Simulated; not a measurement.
Input:

Input:
```yaml
crystal:
  periodic: [false, false, false]
  atoms:
    - {symbol: C, position_ang: [-0.00000000, -0.00000000, -0.76527862]}
    - {symbol: F, position_ang: [0.00000000, 0.00000000, 0.51018575]}
basis:
  gaussian:
    orbitals: def2-TZVPD
hamiltonian:
  xc: {name: B2PLYP}
magnetization: {spin_polarized: true, initial_magnetization: 1}
correlation: {electrons: outside_noble_gas}
```

Task: Which total energy does the run end on?

Result: -137.75807 Eh (B2PLYP/def2-TZVPD). The basis has 77 functions.
